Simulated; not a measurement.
Someone proposes this structure and relaxes it. Au2Cl2, start arrangement: two intended bridges, folded.

```xyz
4

Au    -0.3954    -0.5183    -1.4280
Au    -0.3954    -0.5183     1.4280
Cl     1.7418    -0.5183     0.0000
Cl    -0.9511     1.5548     0.0000
```
Charge 0, spin multiplicity 1.

The numbers are results of PBE0-D3(BJ)/def2-TZVP with def2 ECPs, restricted, not measurements.

After 6 energy evaluations the energy has fallen by 0.93 eV and the folded ring has become planar, with 4 bonds (2 Au with 2 neighbours, 2 Cl with 2 neighbours). These are the same four Au–Cl bonds as at the start. The Au1–Au2 distance across the ring shortens (2.86 → 2.71 Å) but is not counted as a bond. The end point (D2h): minimum.

Final geometry:
```xyz
4

Au    -0.0008    -0.0010    -1.3540
Au    -0.0008    -0.0010     1.3540
Cl     1.6515    -1.2679     0.0000
Cl    -1.6501     1.2698     0.0000
```

Another start of this set ends 0.50 eV lower at this level (planar, 4 bonds (1 Au with 2 neighbours, 1 Au with 3 neighbours, 1 Cl with 1 neighbour, 1 Cl with 2 neighbours); Cs). Spin–orbit coupling is left out, which matters for heavy atoms. Bonds are judged by distance (1.2 times the sum of covalent radii, 1.32 for bridging hydrogen, 1.5 where pieces are held stiffly; atoms across a flat four-ring of two O, N, S or halogen bridges, and doubly bridged s-block atoms, are not joined).
